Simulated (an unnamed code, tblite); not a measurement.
Cost and result up the ladder for WCp(CF3)(CO)3 (C₉H₅F₃O₃W) (21 atoms). The state is a singlet with charge 0. Geometry: PBE-D4/def2-SVP.

```xyz
21

W    -0.201    0.067    0.452
C     0.995   -1.923    0.129
C     1.946   -0.871    0.389
C     1.884    0.058   -0.702
C     0.904   -0.420   -1.629
C     0.353   -1.639   -1.122
H     0.816   -2.803    0.758
H     2.620   -0.808    1.251
H     2.485    0.968   -0.816
H     0.610    0.076   -2.561
H    -0.418   -2.247   -1.610
C    -1.332    1.460   -0.951
F    -2.314    2.218   -0.399
F    -1.926    0.758   -1.972
F    -0.477    2.340   -1.568
C     0.032    1.890    1.256
O     0.246    2.936    1.719
C    -0.392   -0.264    2.419
O    -0.490   -0.468    3.562
C    -2.124   -0.471    0.650
O    -3.218   -0.856    0.745
```

The unnamed code on 4 threads of Arm Neoverse V1 on a shared host; xTB runs through tblite. Times are rough, summed over both states, and most runs start from the orbitals of an earlier one. PBE0-D4/def2-SVP serves as the yardstick here, not as an exact answer. The other state is a triplet at its own geometry.

In the def2 sets W takes a core potential; there is no spin–orbit coupling. The xTB rows come from tblite. Correlated methods freeze 15 core orbitals; core or outer-core shells of W are correlated, in sets that lack core-valence functions.

xTB has no spin-polarisation term.

```
           level  functions  wall time
        GFN1-xTB         79          -
        GFN2-xTB         74          -
 PBE-D4/def2-SVP        267       23 s
PBE0-D4/def2-SVP        267       30 s
    MP2/def2-SVP        267       49 s
```

(1) Estimate what each level gives for the triplet − singlet (eV).

Answers

(1) 
```json
{"level": "GFN1-xTB", "triplet − singlet (eV)": "2.05", "difference from PBE0-D4/def2-SVP (eV)": "-0.28"}
{"level": "GFN2-xTB", "triplet − singlet (eV)": "1.89", "difference from PBE0-D4/def2-SVP (eV)": "-0.44"}
{"level": "PBE-D4/def2-SVP", "triplet − singlet (eV)": "2.27", "difference from PBE0-D4/def2-SVP (eV)": "-0.06"}
{"level": "PBE0-D4/def2-SVP", "triplet − singlet (eV)": "2.33", "difference from PBE0-D4/def2-SVP (eV)": "0.00"}
{"level": "MP2/def2-SVP", "triplet − singlet (eV)": "3.00", "difference from PBE0-D4/def2-SVP (eV)": "0.67"}
```
